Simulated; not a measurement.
Results of a calculation; reference values are marked as such.
Problem. Coulomb parameter of the 4f shell of the promethium ion Pm+ in the model configuration [Xe] 4f4 5d1 6s1, as a second difference U = [E(n + 1) + E(n - 1) - 2 E(n)] / (1)^2 with all orbitals relaxed. "Bare": the charge of the atom changes with n. "Screened": the 5d shell takes up the change at fixed total charge, which measures U(4f,4f) + U(5d,5d) - 2 U(4f,5d). Code: a radial shooting solver on a logarithmic mesh with Libxc functionals. Model: scalar-relativistic Kohn-Sham, BLYP, spin-unpolarised, spherical densities, finite nucleus; Fermi nuclear charge, rms radius 4.962 fm. Estimate both.

Solution. U(bare) = 14.717 eV, U(screened by 5d) = 4.735 eV, against the Slater integral F0(4f,4f) = 26.598 eV with frozen orbitals.

Cost: 5 timed runs behind this took 0.2 to 0.32 s of wall time each (median 0.22 s), on one thread (processor not recorded).
